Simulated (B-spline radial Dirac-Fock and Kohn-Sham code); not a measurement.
**Ionisation of each subshell: At²⁸⁺**

System: the At²⁸⁺ ion in the configuration [Kr] 4d10 4f11; nuclear rms radius 5.5391 fm (A = 210).

Method: ΔSCF Dirac-Fock with Breit, self-energy and vacuum polarisation, finite nucleus, configuration average. Computed with a radial finite-basis atomic code. The model has no electron correlation. Energies are counted from the vacuum level.

All terms are in eV, carry their sign (relaxation lowers the binding energy) and add up to the binding energy; ⟨r⟩ is the mean radius of the orbital in the initial state.

```csv
subshell,−ε (Koopmans),relaxation,Gaunt,retardation,QED,binding energy,⟨r⟩ (bohr)
K (1s),97245.4,-80.86,-403.02,38.16,-193.72,96606.0,0.015
L1 (2s),18479.2,-42.50,-47.33,3.56,-30.55,18362.4,0.064
L2 (2p1/2),17775.0,-47.61,-80.42,8.17,-1.38,17653.8,0.052
L3 (2p3/2),15169.8,-43.03,-53.03,12.05,-3.67,15082.2,0.061
M1 (3s),5210.2,-18.46,-9.39,0.70,-7.23,5175.9,0.165
M2 (3p1/2),4893.7,-19.71,-15.93,1.39,-0.55,4858.9,0.156
M3 (3p3/2),4297.1,-17.44,-10.21,2.43,-0.99,4270.9,0.172
M4 (3d3/2),3788.9,-20.45,-7.33,0.72,0.48,3762.3,0.149
M5 (3d5/2),3664.4,-19.65,-5.21,0.78,0.16,3640.5,0.154
N1 (4s),1862.9,-4.01,-2.46,0.21,-1.95,1854.7,0.357
N2 (4p1/2),1722.4,-4.11,-4.03,0.37,-0.14,1714.5,0.357
N3 (4p3/2),1564.4,-3.30,-2.49,0.64,-0.26,1559.0,0.387
N4 (4d3/2),1335.8,-3.50,-1.54,0.17,0.11,1331.0,0.384
N5 (4d5/2),1305.3,-3.24,-1.03,0.19,0.03,1301.2,0.393
"N6,7 (4f)",1010.1,-3.68,-0.15,0.01,0.07,1006.4,0.383
```

For the deepest level, K (1s), the Breit terms make up -0.378 % of the binding energy, QED -0.201 % and orbital relaxation -0.084 %.

Going to the tabulated ground configuration of the next ion removes an electron from N6,7 (4f), computed at 1006.4 eV. NIST lists 990 ± 50 eV as the ionisation energy of this species (theoretical), -16.39 eV from the computed value, within the stated uncertainty.
